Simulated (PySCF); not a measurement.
# Electron correlation in Po⁺ (polonium, charge +1)

[Xe] 4f14 5d10 6s2 6p3, high-spin 4S determinant. All numbers are calculated (PySCF 2.14, scalar relativity by spin-free X2C-1e, in x2c-QZVPPall). Frozen: [Xe] 4f14 5d10; 5 electrons correlated.

MP2 pair energies summed by pair of shells (mhartree):

```csv
pair,energy,share (%)
6s-6p,-37.40,65.7
6p-6p,-11.92,20.9
6s-6s,-7.64,13.4
```

Total MP2 correlation energy: -56.96 mhartree.

Same-spin part -15.38 and opposite-spin part -41.58 mhartree; SCS-MP2 scales them by 1/3 and 6/5 to -55.02 mhartree.

Spin-orbit coupling is strong in this species, so the high-spin LS determinant is a model state.
